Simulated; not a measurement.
Results of a calculation; reference values are marked as such.
Fr I, configuration [Xe] 4f14 5d10 6p6 7s1 7p2 (not the ground configuration).

Code: a radial shooting solver on a logarithmic mesh with Libxc functionals. Model: Dirac Kohn-Sham, Wu-Cohen GGA, spin-unpolarised, spherical densities, finite nucleus; open shells are shared between the two j in proportion to 2j + 1; Fermi nuclear charge, rms radius 5.6951 fm.

Energy parts (eV):
| part | energy |
|---|---|
| total | -661632.37 |
| kinetic | 787596.08 |
| electron-nucleus | -1687268.25 |
| Hartree | 249760.68 |
| exchange-correlation | -11720.89 |

Orbitals (lengths in bohr, moments of r in powers of bohr):
orbital      occ.  eigenvalue (eV)      <r>   <1/r>
1s1/2           2        -101107.0  0.01481   111.2
2s1/2           2        -18490.64  0.06149   27.82
2p1/2           2        -17811.56  0.05011   27.79
2p3/2           4        -14902.59  0.05966   21.37
3s1/2           2        -4570.632   0.1599   10.17
3p1/2           2        -4259.351   0.1506   10.09
3p3/2           4        -3599.343   0.1679   8.398
3d3/2           4        -3090.864   0.1453   8.300
3d5/2           6        -2953.301   0.1505   7.941
4s1/2           2        -1115.794   0.3501   4.345
4p1/2           2        -977.5032   0.3495   4.237
4p3/2           4        -810.4857   0.3850   3.654
4d3/2           4        -585.9203   0.3850   3.467
4d5/2           6        -554.8411   0.3960   3.341
4f5/2           6        -261.2583   0.3944   3.044
4f7/2           8        -253.6359   0.4001   2.996
5s1/2           2        -234.2268   0.7502   1.875
5p1/2           2        -183.2969   0.7882   1.761
5p3/2           4        -147.3598   0.8702   1.548
5d3/2           4         -73.4731    1.009   1.309
5d5/2           6         -68.4305    1.041   1.263
6s1/2           0         -39.0746    1.702  0.7723
6p1/2           2         -25.3670    1.921  0.6772
6p3/2           4         -19.7777    2.145  0.5979
6d3/2           0          -4.6598    3.287  0.3899
6d5/2           0          -4.2483    3.426  0.3736
7s1/2           1          -5.4280    4.269  0.2959
7p1/2    0.666667          -2.8217    5.282  0.2359
7p3/2     1.33333          -2.2011    5.858  0.2115

The highest occupied level is 7p3/2 at -2.201 eV. The configuration is held as typed, so some empty levels lie below it. The electron density at the nucleus is 4.083e+06 e/bohr^3. The density falls to 0.001 e/bohr^3 at r = 6.18 bohr.

The calculation behind this took 0.26 s of wall time on one thread (processor not recorded).
